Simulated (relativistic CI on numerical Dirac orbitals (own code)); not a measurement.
Computed by Dirac-Coulomb-Breit CI, separate exchange-only KLI orbitals for each configuration, QED by a radiative potential, unscaled Slater integrals (own radial code, finite nucleus).

The strongest absorption lines from the ground level of an ion, among the configurations computed and to levels below about 11200 eV (vacuum wavelength in nm, gf): 0.15742 (3.5), 0.20430 (0.9), 0.20443 (0.8), 0.20471 (0.62), 0.28599 (2.2), 0.28646 (0.56), 1.0363 (1.2), 1.0425 (0.78).

Problem. Which ion is it?
A. Mt⁹⁰⁺
B. Md⁸²⁺
C. Ts⁹⁸⁺
D. Ts¹⁰⁰⁺

Solution. C. Ts⁹⁸⁺ has 19 electrons and the ground level 3s2 3p6 3d 2D_3/2; the strongest line goes to 3s2 3p6 4f 2F°_5/2. The pattern of lines fixes the number of electrons, and along that sequence the line energies rise steadily with the charge (about as its square where n changes within one kind of shell, about linearly where n is kept but much faster in heavy ions where fine structure, which grows about as Z⁴, sets the gap, and irregularly where shells cross), which fixes Z. Configurations outside the model, such as inner-shell arrays, can give stronger lines. At this charge energies of transitions that change n are usually good to better than 1 %, and those within a shell (Δn = 0) to a few per cent.

LS names give the leading component of a level, which can be under half, so a name can repeat, a term be missing and a line seem to break the LS rules.

The calculation behind this took 0.51 s on one thread of Arm Neoverse V2. The host was shared, so the time is rough.
